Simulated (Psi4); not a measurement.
I3In, charge +2, run as a closed-shell singlet (which need not be the ground state; a triplet may lie lower), geometry from GFN2-xTB of the parent state (such geometries of metal compounds can be far from the true shape) (a state made from the parent by changing its charge) (all electrons, no relativity).

Here is a job for Psi4.
```
memory 2 GB

molecule {
2 1
In   -0.00000000    0.00000000    0.00000000
I     2.59339744   -0.42076413   -0.82340452
I    -0.95084291   -1.26327639    2.25405818
I    -1.64255453    1.68404052   -1.43065366
}

set {
  basis 3-21g
  scf_type pk
}

energy('b3lyp')
print_variables()
```

Question: Give the number of basis functions at the level B3LYP/3-21G run with Psi4 1.11.

Answer: 132

Question: Estimate the nuclear repulsion energy that B3LYP/3-21G returns for this input.

Answer: 2432.5004 Eh

Question: Predict the total energy from B3LYP/3-21G.

Answer: -26388.5900 Eh

Question: Roughly what does it cost on one core?

Answer: around 13 core-seconds (rough).
